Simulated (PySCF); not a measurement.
Isomers of C7H15BO, mass 126.122 u with the commonest isotopes. Method used: PySCF 2.14.0, PBE0-D3(BJ)/def2-SVP geometry optimisation, gas phase. One conformer each, none proved a minimum here; rigid rotors.

Problem. Order these by rotational constant A, largest first.
A. `[CH3:1][O:2][CH2:3][C@H:4]1[CH2:5][BH:6][CH2:7][CH2:8][CH2:9]1` with C1–O2–C3–C4 -75°, O2–C3–C4–C5 179°, C3–C4–C5–B6 164°, C4–C5–B6–C7 -19°, C5–B6–C7–C8 19°, B6–C7–C8–C9 -38°
B. `[BH2:1][O:2][C@@H:3]([CH3:4])[CH2:5][CH:6]1[CH2:7][CH2:8][CH2:9]1` with H–B1–O2–C3 1° and -179°, B1–O2–C3–C4 115°, O2–C3–C5–C6 176°, C3–C5–C6–C7 -168°, C5–C6–C7–C8 142°, C6–C7–C8–C9 -20°, C7–C8–C9–C6 19°, C5–C6–C9–C8 -142°
C. `[CH3:1][CH:2]([CH3:3])[O:4][C@H:5]1[BH:6][CH2:7][CH2:8][CH2:9]1` with C1–C2–O4–C5 157°, C2–O4–C5–B6 161°, O4–C5–B6–C7 148°, C5–B6–C7–C8 8°, B6–C7–C8–C9 -29°, C7–C8–C9–C5 40°

Solution. C (3642 MHz), B (3492 MHz), A (3285 MHz).

Problem. Order these by rotational constant B, largest first.
A. `[CH3:1][CH:2]([CH3:3])[O:4][C@H:5]1[BH:6][CH2:7][CH2:8][CH2:9]1` with C1–C2–O4–C5 157°, C2–O4–C5–B6 161°, O4–C5–B6–C7 148°, C5–B6–C7–C8 8°, B6–C7–C8–C9 -29°, C7–C8–C9–C5 40°
B. `[BH2:1][O:2][C@@H:3]([CH3:4])[CH2:5][CH:6]1[CH2:7][CH2:8][CH2:9]1` with H–B1–O2–C3 1° and -179°, B1–O2–C3–C4 115°, O2–C3–C5–C6 176°, C3–C5–C6–C7 -168°, C5–C6–C7–C8 142°, C6–C7–C8–C9 -20°, C7–C8–C9–C6 19°, C5–C6–C9–C8 -142°
C. `[CH3:1][O:2][CH2:3][C@H:4]1[CH2:5][BH:6][CH2:7][CH2:8][CH2:9]1` with C1–O2–C3–C4 -75°, O2–C3–C4–C5 179°, C3–C4–C5–B6 164°, C4–C5–B6–C7 -19°, C5–B6–C7–C8 19°, B6–C7–C8–C9 -38°

Solution. C (917.9 MHz), A (822.5 MHz), B (768.0 MHz).

Problem. Order these by radius of gyration √(Σ m r²/M), largest first.
A. `[CH3:1][CH:2]([CH3:3])[O:4][C@H:5]1[BH:6][CH2:7][CH2:8][CH2:9]1` with C1–C2–O4–C5 157°, C2–O4–C5–B6 161°, O4–C5–B6–C7 148°, C5–B6–C7–C8 8°, B6–C7–C8–C9 -29°, C7–C8–C9–C5 40°
B. `[CH3:1][O:2][CH2:3][C@H:4]1[CH2:5][BH:6][CH2:7][CH2:8][CH2:9]1` with C1–O2–C3–C4 -75°, O2–C3–C4–C5 179°, C3–C4–C5–B6 164°, C4–C5–B6–C7 -19°, C5–B6–C7–C8 19°, B6–C7–C8–C9 -38°
C. `[BH2:1][O:2][C@@H:3]([CH3:4])[CH2:5][CH:6]1[CH2:7][CH2:8][CH2:9]1` with H–B1–O2–C3 1° and -179°, B1–O2–C3–C4 115°, O2–C3–C5–C6 176°, C3–C5–C6–C7 -168°, C5–C6–C7–C8 142°, C6–C7–C8–C9 -20°, C7–C8–C9–C6 19°, C5–C6–C9–C8 -142°

Solution. C (2.428 Å), A (2.346 Å), B (2.305 Å).

```tsv
SMILES	point group	Ia (u·Å²)	Ib (u·Å²)	Ic (u·Å²)	κ	μa (D)	μb (D)	μc (D)
CC(C)O[C@H]1BCCC1	C1	138.76	614.45	635.26	-0.98	0.23	0.81	1.16
COC[C@H]1CBCCC1	C1	153.84	550.59	635.34	-0.90	0.13	0.16	0.83
BO[C@@H](C)CC1CCC1	C1	144.71	658.07	684.05	-0.98	1.76	0.99	0.33
```

Cost: 3 timed runs behind this (PBE0-D3(BJ)/def2-SVP geometry optimisation; inputs of 24 atoms) took 4 to 8.9 min of wall time each, on one thread of Arm Neoverse N1 or Arm Neoverse V1 (where recorded). Some hosts were shared with other jobs, which can slow a run.
